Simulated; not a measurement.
# Which is lower?

Two relaxed structures of C2HBO, closed shell (PBE0-D4/def2-TZVP; forces vanish, vibrations not checked).

A:

B1  (-0.694, 0.988, -0.384)
C2  (1.369, -1.950, 0.757)
C3  (0.685, -0.976, 0.379)
O4  (-0.027, 0.039, -0.015)
H5  (-1.333, 1.900, -0.738)
(Å)

B:

```
atom    x (Å)    y (Å)    z (Å)
  B1  -0.7200   1.0258  -0.3983
  C2   0.0141  -0.0203   0.0082
  C3   0.7172  -1.0219   0.3968
  O4   1.3500  -1.9233   0.7466
  H5  -1.3613   1.9397  -0.7534
```

Program: an electronic-structure code. Basis: def2-TZVPP. Cores are frozen in the correlated methods. B3LYP uses VWN-RPA correlation.

(1) Which structure is lower at CCSD(T), and by how much? (Judge from chemistry; the value comes from the calculation.)

The T1 diagnostic stays at or below 0.025.

Results:

(1) Computed: B, by 4.367 eV (electronic energy, against the other). By their contacts, A is C₂HBO ([BH][O][C][C]) and B is C₂HBO ([BH][C][C][O]).

All methods give the same order:

| method | E(B) − E(A) (eV) |
| --- | --- |
| PBE-D4 | -4.363 |
| r2SCAN-D4 | -4.517 |
| PBE0-D4 | -4.470 |
| B3LYP-D4 | -4.340 |
| wB97M-V | -4.380 |
| HF | -4.476 |
| MP2 | -4.577 |
| CCSD | -4.340 |
| CCSD(T) | -4.367 |

Labels in which every atom is bracketed show which atoms are joined, not bond orders.

For scale, one of the runs: CCSD(T)/def2-TZVPP, 138 basis functions, launched by `dft run in.yaml --threads 2 --pin off --events-out ev --progress --plain --max-ram 4352MiB`. Hardware: 2 CPU threads of an Intel Xeon Platinum 8223CL, shared host. Wall time 9.5 s; peak host memory 0.81 GiB.
